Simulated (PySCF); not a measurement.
Computed XPS line lists of a few unrelated compounds.

The calculation used PySCF 2.14.0, delta-SCF UKS SCAN, pcX-2 on the ionised atom, pcseg-1 elsewhere, spin-free X2C. Geometries: GFN2-xTB; isolated species, one conformer each.

Line lists (1s up to Mg, 2p3/2 beyond; areas count atoms within a level, one atom standing for each set equivalent by bonding):
1. C 1s: 290.99 (area 1), 293.16 (area 1), 293.44 (area 1) eV; N 1s: 405.44 (area 1), 406.03 (area 1), 407.27 (area 1) eV; O 1s: 540.01 eV
2. O 1s: 527.32 eV
3. C 1s: 292.30 (area 1), 292.43 (area 1) eV; N 1s: 404.93 eV; P 2p3/2: 137.31 eV

Structures:
A. `[OH-]`
B. `COC1=CN=NN1`
C. `N#CCP`

Problem. Which list belongs to which compound?

Solution. 
- 1 = B: no other candidate has this set of levels. C 1s: 290.99 aromatic CH next to a ring nitrogen, 293.16 methoxy carbon, 293.44 aromatic carbon bearing oxygen; N 1s: 405.44 pyridine-type nitrogen, 406.03 pyridine-type nitrogen, 407.27 pyrrole-type nitrogen; O 1s: 540.01 aryl ether oxygen.
- 2 = A: no other candidate has this set of levels. O 1s: 527.32 oxygen bonded to H.
- 3 = C: no other candidate has this set of levels. C 1s: 292.30 nitrile carbon, 292.43 sp3 carbon bound to phosphorus; N 1s: 404.93 nitrile nitrogen; P 2p3/2: 137.31 phosphine phosphorus.

Spin–orbit and ligand-field terms were added within each 2p shell after the spin-free SCF.

Cost: 3 timed runs behind this (inputs of 2 to 12 atoms) took 0.4 to 75 s of wall time each, on one thread of Arm Neoverse V1 (where recorded). Some hosts were shared with other jobs.
